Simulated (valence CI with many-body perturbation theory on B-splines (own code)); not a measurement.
Energy levels of Ds⁶¹⁺

Method: valence CI with perturbative core correlation (CI+MBPT): three valence electrons over a frozen Dirac-Fock core [Kr] 4d10, radial functions for each j: 7 s, 7 p, 7 d, 7 f, 4 g, 2 h, with the one-electron correlation potential Σ1 (screened to all orders), the two-electron term Σ2, the three-electron term Σ3, Breit, model QED; selected single and double excitations, second order for the rest, scaled by the run's own slope (own B-spline code, finite nucleus).

No measured spectrum was set against this ion. As an estimate, large intervals hold to a few tenths of a per cent, small ones and those within an open d or f shell to about a per cent. The list stops below the first excitations out of the core. Only levels of the ground parity were solved; by the run's estimate the other parity begins above the list, which can be wrong where configurations are misplaced. The start configuration was taken from a lighter ion of the sequence.

Levels 1 to 41 of 41, with energies above the lowest level, (4f5/2^3) J=9/2. "Leading %" is the weight of the configuration and term that name the level; weights of strongly mixed levels are sums over their largest components and can fall short. In the jj column 3d3/2^4 stands for four electrons in 3d with j = 3/2. Lifetimes count E1, E2, E3, M1 and M2 decay at the calculated energies, and are blank where another channel may lead or the interval is too uncertain; long ones can be off by a factor of two.

```csv
No.,Configuration,Term,J,E (cm⁻¹),Leading %,Second component,Lifetime,Leading jj
1,4f³,⁴I°,9/2,0,55,36 % 4f³ ²H°,,4f5/2^3 (99 %)
2,4f³,²D°,3/2,79944,46,30 % 4f³ ⁴F°,,4f5/2^3 (99 %)
3,4f³,²F°,5/2,132680,40,38 % 4f³ ⁴G°,24.1 ms,4f5/2^3 (98 %)
4,4f³,⁴I°,11/2,308240,84,14 % 4f³ ²H°,1.22 μs,4f5/2^2 4f7/2 (100 %)
5,4f³,²G°,9/2,347940,35,33 % 4f³ ⁴I°,2.09 μs,4f5/2^2 4f7/2 (99 %)
6,4f³,²K°,13/2,378550,60,26 % 4f³ ⁴I°,255 μs,4f5/2^2 4f7/2 (98 %)
7,4f³,⁴F°,5/2,380110,63,23 % 4f³ ²D°,2.17 μs,4f5/2^2 4f7/2 (100 %)
8,4f³,⁴S°,3/2,383270,34,33 % 4f³ ⁴F°,2.31 μs,4f5/2^2 4f7/2 (99 %)
9,4f³,²G°,7/2,383500,54,24 % 4f³ ⁴G°,7.56 μs,4f5/2^2 4f7/2 (100 %)
10,4f³,²L°,15/2,414170,53,38 % 4f³ ²K°,3.38 ms,4f5/2^2 4f7/2 (98 %)
11,4f³,⁴G°,7/2,422130,55,21 % 4f³ ²F°,1.77 μs,4f5/2^2 4f7/2 (98 %)
12,4f³,⁴D°,5/2,442560,38,30 % 4f³ ²D°,1.91 μs,4f5/2^2 4f7/2 (99 %)
13,4f³,⁴D°,1/2,443070,66,34 % 4f³ ²P°,2.72 μs,4f5/2^2 4f7/2 (100 %)
14,4f³,⁴D°,3/2,443900,42,37 % 4f³ ²D°,5.30 μs,4f5/2^2 4f7/2 (98 %)
15,4f³,²I°,11/2,445890,45,43 % 4f³ ²H°,45.2 μs,4f5/2^2 4f7/2 (99 %)
16,4f³,²H°,9/2,479490,40,33 % 4f³ ²G°,80.8 μs,4f5/2^2 4f7/2 (95 %)
17,4f³,²F°,7/2,604310,43,34 % 4f³ ⁴D°,11.3 μs,4f5/2^2 4f7/2 (92 %)
18,4f³,⁴I°,13/2,646310,74,24 % 4f³ ²K°,783 ns,4f5/2 4f7/2^2 (98 %)
19,4f³,²H°,9/2,689220,41,36 % 4f³ ⁴F°,951 ns,4f5/2 4f7/2^2 (99 %)
20,4f³,⁴I°,15/2,699740,46,38 % 4f³ ²L°,1.71 μs,4f5/2 4f7/2^2 (95 %)
21,4f³,²H°,11/2,701080,63,21 % 4f³ ⁴G°,1.66 μs,4f5/2 4f7/2^2 (98 %)
22,4f³,⁴F°,7/2,704030,52,40 % 4f³ ²G°,1.04 μs,4f5/2 4f7/2^2 (99 %)
23,4f³,⁴S°,3/2,715620,42,29 % 4f³ ²D°,1.02 μs,4f5/2 4f7/2^2 (99 %)
24,4f³,²D°,5/2,739970,66,23 % 4f³ ⁴F°,1.63 μs,4f5/2 4f7/2^2 (99 %)
25,4f³,⁴G°,9/2,740380,53,28 % 4f³ ²H°,1.07 μs,4f5/2 4f7/2^2 (98 %)
26,4f³,²P°,1/2,760170,66,34 % 4f³ ⁴D°,1.63 μs,4f5/2 4f7/2^2 (100 %)
27,4f³,²I°,11/2,761410,39,31 % 4f³ ⁴G°,1.93 μs,4f5/2 4f7/2^2 (99 %)
28,4f³,²I°,13/2,765290,84,16 % 4f³ ²K°,2.91 μs,4f5/2 4f7/2^2 (100 %)
29,4f³,²L°,17/2,774070,100,,3.18 μs,4f5/2 4f7/2^2 (100 %)
30,4f³,²D°,3/2,783460,45,42 % 4f³ ⁴D°,917 ns,4f5/2 4f7/2^2 (99 %)
31,4f³,²F°,5/2,796880,47,29 % 4f³ ⁴D°,772 ns,4f5/2 4f7/2^2 (99 %)
32,4f³,⁴D°,7/2,813260,44,29 % 4f³ ²F°,1.39 μs,4f5/2 4f7/2^2 (92 %)
33,4f³,²G°,9/2,844270,70,25 % 4f³ ²H°,,4f5/2 4f7/2^2 (96 %)
34,4f³,²G°,7/2,874280,46,44 % 4f³ ²F°,2.30 μs,4f5/2 4f7/2^2 (96 %)
35,4f³,²F°,5/2,969630,68,24 % 4f³ ²D°,1.49 μs,4f5/2 4f7/2^2 (90 %)
36,4f³,²K°,15/2,1004600,46,45 % 4f³ ⁴I°,785 ns,4f7/2^3 (97 %)
37,4f³,²G°,9/2,1042800,49,28 % 4f³ ⁴F°,761 ns,4f7/2^3 (98 %)
38,4f³,²H°,11/2,1070200,50,36 % 4f³ ⁴G°,757 ns,4f7/2^3 (98 %)
39,4f³,²D°,3/2,1076200,43,39 % 4f³ ²P°,739 ns,4f7/2^3 (99 %)
40,4f³,²F°,5/2,1162500,44,40 % 4f³ ²D°,743 ns,4f7/2^3 (90 %)
41,4f³,²F°,7/2,1204300,61,20 % 4f³ ²G°,586 ns,4f7/2^3 (96 %)
```

The ionisation energy to 4f² ³H4 of the next ion comes out as 3916.2 eV. All 41 levels together are meant to be complete up to 2603700 cm⁻¹.

Run time: the calculation behind this took 54 s (wall time) on one thread of Intel Xeon at 2.3 GHz. The host was shared, so the time is rough.
